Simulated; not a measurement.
Results of a calculation; reference values are marked as such.
Rf IV, configuration [Rn] 5f13.5 7s1 7p0.5 (fractional occupations, a model configuration).

Code: a radial shooting solver on a logarithmic mesh with Libxc functionals. Model: Dirac Kohn-Sham, PBE, spin-unpolarised, spherical densities, point nucleus; open shells fill j = l - 1/2 first.

Energy parts (eV):
| part | energy |
|---|---|
| total | -1055173.55 |
| kinetic | 1416122.60 |
| electron-nucleus | -2836649.80 |
| Hartree | 381837.31 |
| exchange-correlation | -16483.67 |

Orbitals (lengths in bohr, moments of r in powers of bohr):
\begin{tabular}{lrrrrr}
orbital & occ. & eigenvalue (eV) & <r^4> & <r^2> & small-component weight \\ \hline
1s1/2 & 2 & -157818.3 & 9.753e-08 & 0.0001798 & 1.72e-01 \\
2s1/2 & 2 & -30987.34 & 0.00001235 & 0.002595 & 4.17e-02 \\
2p1/2 & 2 & -29963.79 & 6.779e-06 & 0.001733 & 4.18e-02 \\
2p3/2 & 4 & -22753.32 & 0.00001647 & 0.002888 & 3.32e-02 \\
3s1/2 & 2 & -8138.746 & 0.0004408 & 0.01696 & 1.45e-02 \\
3p1/2 & 2 & -7679.982 & 0.0003658 & 0.01505 & 1.45e-02 \\
3p3/2 & 4 & -5965.646 & 0.0006949 & 0.02106 & 1.19e-02 \\
3d3/2 & 4 & -5288.738 & 0.0004256 & 0.01555 & 1.18e-02 \\
3d5/2 & 6 & -4971.377 & 0.0005053 & 0.01710 & 1.12e-02 \\
4s1/2 & 2 & -2241.776 & 0.008466 & 0.07693 & 5.51e-03 \\
4p1/2 & 2 & -2029.196 & 0.008380 & 0.07566 & 5.40e-03 \\
4p3/2 & 4 & -1555.646 & 0.01469 & 0.1007 & 4.42e-03 \\
4d3/2 & 4 & -1234.130 & 0.01439 & 0.09712 & 4.20e-03 \\
4d5/2 & 6 & -1152.482 & 0.01660 & 0.1045 & 3.98e-03 \\
4f5/2 & 6 & -728.9580 & 0.01470 & 0.09259 & 3.63e-03 \\
4f7/2 & 8 & -705.7590 & 0.01572 & 0.09594 & 3.54e-03 \\
5s1/2 & 2 & -556.1988 & 0.1325 & 0.3083 & 1.97e-03 \\
5p1/2 & 2 & -466.8846 & 0.1509 & 0.3264 & 1.86e-03 \\
5p3/2 & 4 & -339.9592 & 0.2682 & 0.4346 & 1.48e-03 \\
5d3/2 & 4 & -212.7441 & 0.3931 & 0.5136 & 1.24e-03 \\
5d5/2 & 6 & -194.2469 & 0.4623 & 0.5562 & 1.16e-03 \\
5f5/2 & 6 & -51.4718 & 1.842 & 0.9894 & 7.07e-04 \\
5f7/2 & 7.5 & -48.4097 & 2.092 & 1.049 & 6.73e-04 \\
6s1/2 & 2 & -109.2687 & 2.912 & 1.430 & 5.04e-04 \\
6p1/2 & 2 & -81.2515 & 4.354 & 1.725 & 4.16e-04 \\
6p3/2 & 4 & -59.6360 & 9.000 & 2.473 & 2.89e-04 \\
7s1/2 & 1 & -29.3327 & 86.00 & 7.816 & 9.62e-05 \\
7p1/2 & 0.5 & -22.8613 & 151.2 & 10.33 & 7.38e-05 \\
7p3/2 & 0 & -19.4404 & 260.7 & 13.67 & 5.89e-05 \\
\end{tabular}

The highest occupied level is 7p1/2 at -22.861 eV. Summed over all electrons, <r^2> = 54.77 bohr^2, which gives a Langevin (diamagnetic) susceptibility term of -43.4 x 10^-6 cm^3/mol. The density falls to 0.001 e/bohr^3 at r = 4.06 bohr.

The run behind this needed 0.22 s of wall time on one thread (processor not recorded).
